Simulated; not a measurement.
Bk2+, 95 electrons, occupied as [Rn] 5f9. Method: scalar-relativistic Kohn-Sham, SCAN, spin-polarised, spherical densities, finite nucleus; open shells are filled with parallel spins first (spin-orbit coupling, left out, can overturn this in heavy ions); meta-GGA in the generalised Kohn-Sham scheme; Fermi nuclear charge, rms radius 5.82 fm (estimated from 0.836 A^(1/3) + 0.57 fm); computed with a radial shooting solver on a logarithmic mesh with Libxc functionals.

Unscreened Slater integrals over Kohn-Sham orbitals (eV). They are taken over the spin-up orbitals.

integral    value
F0(5f,5f)  20.637
F2(5f,5f)  10.100
F4(5f,5f)  6.5451
F6(5f,5f)  4.7879
F0(5f,6p)  16.475
F2(5f,6p)  7.2772
G2(5f,6p)  4.9159
G4(5f,6p)  3.5875
F0(5f,6s)  19.131
G3(5f,6s)  6.0437
F0(6p,6p)  14.648
F2(6p,6p)  8.0276
F0(6p,6s)  16.096
G1(6p,6s)  9.9082
F0(6s,6s)  18.315

Derived for the open shells (J is the average intra-shell exchange parameter used in DFT+U). 5f: F4/F2 = 0.648, F6/F2 = 0.474, J = (286 F2 + 195 F4 + 250 F6)/6435 = 0.8332 eV.

Time and hardware: the run behind this took 0.34 s of wall time on one thread (processor not recorded).
